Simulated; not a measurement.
Input:

Input:
```yaml
crystal:
  periodic: [false, false, false]
  atoms:
    - {symbol: S, position_ang: [-0.79407653, -0.02069915, 0.61353267]}
    - {symbol: S, position_ang: [0.79407653, 0.02069915, -0.61353267]}
    - {symbol: H, position_ang: [-1.69423360, 0.00448942, -0.39988276]}
    - {symbol: H, position_ang: [1.69423360, -0.00448942, 0.39988276]}
basis:
  gaussian:
    orbitals: def2-TZVPD
hamiltonian:
  xc: {name: wB97M-V}
total_charge: 1
magnetization: {spin_polarized: true, initial_magnetization: 1}
output: {forces: true}
```

Which total energy does the run end on?

-797.23198 Eh (wB97M-V/def2-TZVPD). The basis has 110 functions.
